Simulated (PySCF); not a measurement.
Question: What does the PBE0-D3(BJ)/def2-SVP structure of `C(=CC(NCCC)=O)=C` look like in three dimensions?

Answer: 
```
atom  x, y, z in Å
C1     3.1712   -0.2659   -1.4117
C2     2.3935    0.4537   -0.6455
C3     1.5910    1.1428    0.1301
C4     0.3677    0.5982    0.8043
O5    -0.3262    1.3191    1.4959
N6     0.1124   -0.7187    0.5897
C7    -1.0481   -1.3801    1.1315
C8    -2.1111   -1.7055    0.0862
C9    -2.6482   -0.4805   -0.6352
H10    4.0311   -0.8051   -0.9995
H11    2.9960   -0.3360   -2.4908
H12    1.7756    2.2019    0.3348
H13    0.7356   -1.2317   -0.0219
H14   -0.7362   -2.3018    1.6518
H15   -1.4595   -0.6970    1.8896
H16   -1.6967   -2.4223   -0.6460
H17   -2.9317   -2.2390    0.5956
H18   -1.8478    0.0378   -1.1855
H19   -3.4295   -0.7526   -1.3607
H20   -3.0758    0.2445    0.0743
```

Any rigid rotation of these coordinates is as good. Atoms count from 1 in this order. The 5 C–C bonds span 1.308 Å (C1=C2, drawn double) to 1.526 Å (C7–C8, drawn single), a spread of 0.218 Å. The C–N distances run from 1.358 Å (C4–N6, drawn single) to 1.441 Å (N6–C7, drawn single), a spread of 0.083 Å. Of the pairs four or more bonds apart, C2···H13 is among the closest relative to their van der Waals radii: 2.44 Å, 84 % of the sum of Bondi's values. N6 (amide nitrogen) is planar (angles 122.5°, 119.3° and 118.1°, sum 359.9°, 0.02 Å off the plane of its three neighbours).

Bonds between heavy atoms (Å): C1=C2 1.308, C2=C3 1.312, C3–C4 1.499, C4=O5 1.216, C4–N6 1.358, N6–C7 1.441, C7–C8 1.526, C8–C9 1.520.

Method: PBE0-D3(BJ)/def2-SVP geometry optimisation, gas phase in PySCF.

Point group: C1 (no symmetry element, even within 0.4 Å). Whether it is a minimum is left open (no frequencies). One conformer, not necessarily the lowest (C2–C3–C4–O5 -179°, C3–C4–N6–C7 -178°, C4–N6–C7–C8 107°, N6–C7–C8–C9 -60°).

Time: 6.0 min wall; peak memory 0.74 GiB. Hardware: one thread, Arm Neoverse N1 (aarch64), shared host. These figures are those of the optimisation.
